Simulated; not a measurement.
Isolated molecules relaxed with PBE0-D4/def2-TZVP; ΔE leaves out vibrations. CCSD(T)/CBS is the MP2 limit (def2-TZVPP, def2-QZVPP) plus CCSD(T) − MP2 in def2-TZVPP, frozen cores. Functionals use def2-TZVPP. HSE06 is defined as in plane-wave codes. Each species was taken in one conformer, which may not be the lowest.

`BNC` + `C=C=C(Cl)O[SiH3]` → `CNB[SiH3]` + `C=C=C(O)Cl`  (formal exchange of groups at a B–H bond)

`BNC`:

Z-matrix (Å, degrees):
```
C
N 1 1.444
H 1 1.090 2 109.0
H 1 1.094 2 111.6 3 119.5
H 1 1.094 2 111.6 3 -119.5
B 2 1.383 1 126.9 3 0.1
H 2 1.008 1 113.9 3 -179.9
H 6 1.197 2 118.8 1 180.0
H 6 1.199 2 118.9 1 -0.0
```

`C=C=C(Cl)O[SiH3]`:

```xyz
11

C    -2.000    1.117    1.608
C    -1.075    0.413    1.030
C    -0.144   -0.305    0.472
Cl   -0.220   -2.046    0.561
O     0.924    0.191   -0.166
Si    1.665   -0.445   -1.520
H    -2.908    1.404    1.083
H    -1.900    1.449    2.639
H     0.647   -0.805   -2.539
H     2.528    0.657   -1.995
H     2.483   -1.630   -1.172
```

`CNB[SiH3]`:

```xyz
12

C    -0.267   -2.053   -0.515
N    -0.143   -0.612   -0.481
B     0.134    0.175    0.623
Si    0.264    2.176    0.443
H    -1.261   -2.359   -0.855
H    -0.109   -2.445    0.489
H     0.474   -2.501   -1.183
H    -0.280   -0.175   -1.381
H     0.290   -0.384    1.675
H    -0.736    2.874    1.303
H     1.608    2.680    0.847
H     0.027    2.623   -0.964
```

`C=C=C(O)Cl`:

Cartesian coordinates in Å:
```
C 1.402 -0.809 0.602
C 0.360 -0.165 0.169
C -0.694 0.491 -0.218
O -1.802 -0.079 -0.735
Cl -0.778 2.219 -0.032
H 2.274 -0.969 -0.027
H 1.439 -1.217 1.609
H -2.201 0.530 -1.367
```

```csv
level,ΔE (kJ/mol),difference from CCSD(T)/CBS
LDA (SPW92),76.4,-21.8
PBE-D4,76.2,-22.0
r2SCAN-D4,91.8,-6.4
HSE06-D4,82.7,-15.5
ωB97M-V,99.3,1.1
PBE-QIDH,94.2,-4.0
revPBE,71.9,-26.3
PBE0,81.0,-17.2
r2SCANh,92.4,-5.8
LC-ωPBE,88.0,-10.2
MP2/def2-SVP,96.7,-1.5
HF/def2-TZVPP,117.4,19.2
SCS-MP2/def2-TZVPP,108.7,10.5
MP2/def2-QZVPP,107.7,9.5
SCS-MP2/def2-QZVPP,109.7,11.5
CCSD/CBS(def2),100.5,2.3
CCSD(T)/CBS,98.2,0
```

Largest T1 diagnostic among the species: 0.014.

From BLYP to BHLYP (50 % exact exchange), in def2-TZVPP and without D4, ΔE moves by +15.2 kJ/mol. At CCSD(T), def2-SVP lies −9.4 kJ/mol from the extrapolated value and def2-TZVPP −1.2 kJ/mol.

CCSD(T)/CBS has its own doubt, a few kJ/mol and more with outer-core shells, so smaller differences from it don't rank the levels.

Wall times of runs on species here (8 to 12 atoms): PBE-D4/def2-TZVPP single point (4 runs), 0.9 to 4.1 s each; PBE0-D4/def2-TZVPP single point (4 runs), 0.85 to 4.3 s each; r2SCAN-D4/def2-TZVPP single point (4 runs), 1.5 to 7 s each; wB97M-V/def2-TZVPP single point (4 runs), 3 to 18 s each; PBE0-D4/def2-TZVP relaxation (4 runs), 4.7 s to 2.2 min each; CCSD(T)/def2-TZVPP single point (4 runs), 10 s to 9.9 min each. They ran on 2 to 4 threads of Arm Neoverse V1 or Arm Neoverse V2. The hosts were shared, so the times are rough. The program was a development build.
